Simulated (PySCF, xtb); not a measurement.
Fe(Cp)(CO)2(Me) (C₈H₈FeO₂), SMILES [CH3][Fe+](<-[C-]#[O+])<-[C-]#[O+].c1cc[cH-]c1 (of its parts, which are bonded in the computed structure), neutral, multiplicity 1.

xtb 6.7.1 with GFN2-xTB at its own geometry gives an orbital gap of 2.51 eV and a dipole moment of 3.39 D.

Geometry: B3LYP-D3(BJ)/def2-SVP. The spin state was assumed, not searched. The isomer is the one that the SMILES or the coordinates give; other isomers of the formula were not compared.

Question: What does r2SCAN/def2-SVP run with PySCF give? (The exact figures need the calculation; the answer reports its results.)

Answer: gap 3.48 eV (levels -5.37 and -1.88 eV), dipole 2.92 D.
